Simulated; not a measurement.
Total energies of `CC[N](CC)[Zr]([OH])([Cl])[N](C)C`.

```xyz
28

C    -0.5793   -2.4608    0.9062
C    -1.1634   -1.0553    0.8959
N    -0.9902   -0.3517   -0.3614
C    -1.9170   -0.7930   -1.3829
C    -1.7560   -0.0330   -2.6855
Zr    0.4220    1.0821   -0.6995
O     1.6387    0.6526   -2.1364
Cl   -0.6726    3.2103   -0.9720
N     1.5219    1.1627    0.9833
C     2.9164    0.8667    1.1888
C     0.8669    1.6811    2.1607
H    -0.7478   -2.9408    1.8739
H    -1.0314   -3.0938    0.1399
H     0.4976   -2.4252    0.7245
H    -2.2355   -1.1010    1.1408
H    -0.6934   -0.4794    1.6982
H    -2.9476   -0.6631   -1.0174
H    -1.7965   -1.8675   -1.5833
H    -2.4867   -0.3738   -3.4209
H    -1.9137    1.0415   -2.5456
H    -0.7642   -0.1904   -3.1210
H     1.8951    0.2907   -2.9801
H     3.4725    1.7567    1.5152
H     3.3700    0.5054    0.2639
H     3.0520    0.0940    1.9589
H     1.3490    2.6006    2.5194
H     0.8736    0.9521    2.9840
H    -0.1804    1.9322    1.9523
```

Charge 0, multiplicity 1. Correlated methods include outer-core shells of Zr, which these sets cover unevenly. Zr takes the def2 core potential. Geometry: relaxed with PBE0-D4/def2-TZVP. It is one conformer, not always the lowest. Basis def2-TZVPP.

| functional | energy without D4 (Eh) | D4 term (kJ/mol) |
| --- | --- | --- |
| LDA (SPW92) | -925.97994 | – |
| revPBE | -931.06376 | -225.3 |
| BLYP | -931.02455 | -169.0 |
| B97M-V | -931.12108 | – |
| PBE0 | -930.58667 | -70.8 |
| B3LYP | -931.29949 | -127.7 |
| r2SCAN0 | -930.91566 | -27.6 |
| HSE06 (plane-wave form) | -930.55370 | -66.7 |
| BHLYP | -930.89921 | -101.0 |
| LC-ωPBE | -930.88587 | – |
| ωB97X-V | -931.03604 | – |
| ωB97M-V | -930.94716 | – |
| B2PLYP | -930.67958 | – |
| PBE-QIDH | -930.39913 | – |

Problem. Give the same for PBE, r2SCAN, r2SCANh, CAM-B3LYP. (Best estimate.)

Solution. The calculation gave: 
```json
{"functional": "PBE", "energy without D4 (Eh)": "-930.52841", "D4 term (kJ/mol)": "-81.2"}
{"functional": "r2SCAN", "energy without D4 (Eh)": "-931.00654", "D4 term (kJ/mol)": "-23.8"}
{"functional": "r2SCANh", "energy without D4 (Eh)": "-930.96896", "D4 term (kJ/mol)": "-25.2"}
{"functional": "CAM-B3LYP", "energy without D4 (Eh)": "-931.01557", "D4 term (kJ/mol)": "-72.9"}
```

B3LYP takes the VWN-RPA correlation (the form of Gaussian; ORCA's B3LYP/G). HSE06 is the plane-wave form, built on full-range PBE exchange. The double hybrids freeze the cores in their second-order part.

LC-ωPBE has ω = 0.4 bohr⁻¹.

Wall times of runs on this molecule (28 atoms): wB97M-V/def2-TZVPP single point, 10 s; B97M-V/def2-TZVPP single point, 13 s; PBE0-D4/def2-TZVPP single point, 14 s; wB97X-V/def2-TZVPP single point, 15 s; LC-wPBE/def2-TZVPP single point, 15 s; PBE0-D4/def2-TZVP relaxation, 72 s. They ran on one NVIDIA H100 GPU, with 11 threads (processor not recorded). The program was a development build.
